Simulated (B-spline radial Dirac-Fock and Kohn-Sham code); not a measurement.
**Form factor and incoherent scattering function of Es⁴⁷⁺**

System: Es⁴⁷⁺, [Kr] 4d10 4f6.

The run's input, task.json:

```json
{"items": [{
  "Z": 99,
  "q": 47,
  "cfg": [[1, 0, 2], [2, 0, 2], [2, 1, 6], [3, 0, 2], [3, 1, 6], [3, 2, 10], [4, 0, 2], [4, 1, 6], [4, 2, 10], [4, 3, 6]],
  "A": 252,
  "rrms": 5.8505,
  "do": ["scatter"],
  "s": [0.0, 0.05, 0.1, 0.15, 0.2, 0.25, 0.3, 0.35, 0.4, 0.45, 0.5, 0.6, 0.7, 0.8, 0.9, 1.0, 1.1, 1.2, 1.4, 1.6, 1.8, 2.0, 2.5, 3.0, 3.5, 4.0, 5.0, 6.0],
  "pz": [0, 0.1, 0.14, 0.19, 0.26, 0.36, 0.5, 0.69, 0.95, 1.3, 1.8, 2.5, 3.5, 4.8, 6.6, 9.1, 13.0, 17.0, 24.0, 33.0, 45.0],
  "hv_scatter": [5000, 8047.8, 20000, 50000, 100000, 200000, 500000, 1000000]
}]}
```

Launch: `python xray_run.py task.json out`

These are calculated numbers from a radial B-spline solver; the model is relativistic Hartree-Fock (Dirac-Fock) wave functions, averaged over the configuration. f₀ is the Fourier transform of the spherical electron density, S the Waller-Hartree incoherent function, and s = sin θ/λ.

| s (Å⁻¹) | f₀ | S |
| --- | --- | --- |
| 0 | 52.000 | 0.000 |
| 0.05 | 51.951 | 0.036 |
| 0.1 | 51.805 | 0.145 |
| 0.15 | 51.564 | 0.325 |
| 0.2 | 51.228 | 0.573 |
| 0.25 | 50.801 | 0.887 |
| 0.3 | 50.286 | 1.264 |
| 0.35 | 49.688 | 1.699 |
| 0.4 | 49.011 | 2.188 |
| 0.45 | 48.261 | 2.725 |
| 0.5 | 47.443 | 3.305 |
| 0.6 | 45.628 | 4.572 |
| 0.7 | 43.620 | 5.945 |
| 0.8 | 41.474 | 7.383 |
| 0.9 | 39.244 | 8.849 |
| 1 | 36.982 | 10.314 |
| 1.1 | 34.736 | 11.755 |
| 1.2 | 32.547 | 13.156 |
| 1.4 | 28.472 | 15.809 |
| 1.6 | 24.941 | 18.252 |
| 1.8 | 22.025 | 20.505 |
| 2 | 19.701 | 22.595 |
| 2.5 | 15.890 | 27.205 |
| 3 | 13.622 | 30.973 |
| 3.5 | 11.815 | 33.955 |
| 4 | 10.136 | 36.312 |
| 5 | 7.387 | 39.815 |
| 6 | 5.762 | 42.353 |

f₀ starts at the number of electrons, 52, and has fallen to half at s ≈ 1.54 Å⁻¹. The sum of ⟨r²⟩ over the electrons is 2.649 bohr².
